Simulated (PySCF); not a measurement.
Compound: C₃H₉NOSi₂.
SMILES with atom numbers: `[NH2:1][C:2](=[O:3])[CH:4]1[SiH2:5][CH2:6][SiH2:7]1` (hydrogens: H8, H9 on N1; H10 on C4; H11, H12 on Si5; H13, H14 on C6; H15, H16 on Si7)

A linear-response calculation (PySCF, def2-SVPD basis, gas phase, vertical, core orbitals frozen in the response) gave these numbers; the functional is withheld.

Orbital energies (eV): HOMO-3 -9.86, HOMO-2 -9.39, HOMO-1 -9.09, HOMO -8.99, LUMO 0.75, LUMO+1 1.25, LUMO+2 1.32.

```json
{"state": "S1", "E (eV)": "5.93", "f": "0.0001", "main configurations (H = HOMO, L = LUMO)": "H→L+2 (57%), H→L+4 (27%), H→L+8 (9%)"}
{"state": "S2", "E (eV)": "6.59", "f": "0.0008", "main configurations (H = HOMO, L = LUMO)": "H-1→L (85%)"}
{"state": "S3", "E (eV)": "6.97", "f": "0.021", "main configurations (H = HOMO, L = LUMO)": "H→L (90%)"}
{"state": "S4", "E (eV)": "7.14", "f": "0.0084", "main configurations (H = HOMO, L = LUMO)": "H-2→L (60%), H-2→L+1 (18%), H-2→L+5 (11%)"}
{"state": "S5", "E (eV)": "7.31", "f": "0.078", "main configurations (H = HOMO, L = LUMO)": "H-1→L+2 (63%), H-1→L+3 (13%)"}
{"state": "S6", "E (eV)": "7.33", "f": "0.033", "main configurations (H = HOMO, L = LUMO)": "H-1→L+3 (66%), H-1→L+2 (13%)"}
```

Triplets, Tamm–Dancoff:

```
state  E (eV)  λ (nm)    main configurations (H = HOMO, L = LUMO)
   T1    5.54   224.0       H→L+2 (55%), H→L+4 (27%), H→L+8 (10%)
   T2    5.79   214.2  H-2→L+2 (46%), H-2→L+4 (22%), H-2→L+8 (9%)
   T3    6.37   194.6                                 H-1→L (80%)
   T4    6.77   183.0  H-1→L+2 (51%), H-3→L+2 (14%), H-2→L+2 (9%)
```

Vertical ionisation energy by ΔSCF with the same functional: 9.73 eV. Mean static polarisability: 97.1 au.

**Question.** Which of these was used?
A. PBE
B. HF
C. CAM-B3LYP
D. PBE0

**Answer.** C. CAM-B3LYP is range-separated, 19% exact exchange at short range and 65% at long range (ω = 0.33 bohr⁻¹). In this run −ε(HOMO) = 9.00 eV differs from the ΔSCF value by -0.74 eV, and S1 differs from the orbital gap of 9.74 eV by -3.81 eV. The ratio −ε(HOMO)/IP is 0.92. Usual ranges for neutral molecules in this basis: 0.85 to 0.93 with CAM-B3LYP, 0.5 to 0.7 with PBE, 0.7 to 0.83 with PBE0; Hartree–Fock can't fall below 1, since the ion's relaxation only lowers the ΔSCF value. The other options: PBE, a GGA without exact exchange; HF, time-dependent Hartree–Fock, 100% exact exchange; PBE0, a global hybrid with 25% exact exchange.

Theory: PySCF, TDDFT CAM-B3LYP/def2-SVPD, vertical, gas phase, core orbitals frozen in the response. Geometry: PBE0-D3(BJ)/def2-SVP, one conformer, isolated molecule.

On one thread of an AMD EPYC 9R45, no GPU, shared host with 96 logical CPUs at a one-minute load of 36, this took 3.2 min and 1.1 GiB of memory at its peak.

The values belong to the conformer `[NH2:1][C:2](=[O:3])[CH:4]1[SiH2:5][CH2:6][SiH2:7]1`: N1–C2–C4–Si5 -136°, H–N1–C2–O3 180°, H–N1–C2–O3 0°.
